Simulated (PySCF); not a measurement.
## Working out the ionisation energy of At

At [Xe] 4f14 5d10 6s2 6p5 (2P) → At⁺ [Xe] 4f14 5d10 6s2 6p4 (3P). All numbers are calculated (PySCF 2.14, scalar relativity by spin-free X2C-1e, in aug-cc-pwCVTZ-DK3 with one added diffuse shell each of s, d, f type (12s10p9d6f1g, 138 functions)). Frozen: [Kr] 4d10 4f14. Energies in hartree (1 hartree = 27.21139 eV):

| part | At (lower) | At⁺ (upper) |
| --- | --- | --- |
| UHF | -22864.660703 | -22864.330697 |
| MP2 opposite-spin | -0.504103 | -0.480662 |
| MP2 same-spin | -0.274732 | -0.264530 |

Q: What does Hartree-Fock give?

A: (-22864.330697) − (-22864.660703) = 0.330006 hartree = 8.980 eV.

Q: What do MP2 and SCS-MP2 (6/5 opposite-spin, 1/3 same-spin) give?

A: The opposite-spin parts differ by 0.638 eV and the same-spin parts by 0.278 eV. MP2: 8.980 + (0.638) + (0.278) = 9.896 eV. SCS-MP2: 8.980 + 1.2 × (0.638) + (0.278)/3 = 9.838 eV.

Reference: 9.318 eV (measured; NIST Atomic Spectra Database, ionization energies), between the lowest levels; spin-orbit coupling is absent from the calculation.

What remains against the reference includes basis incompleteness, the frozen core and correlation beyond second order.

Cost: of two of the runs behind this (PySCF), the shorter took 1.8 s of wall time and the longer 1.9 s, on one thread of Intel Xeon 6975P-C. The hosts were shared, so the times are rough. Work shared with other runs, such as the integrals, isn't counted.
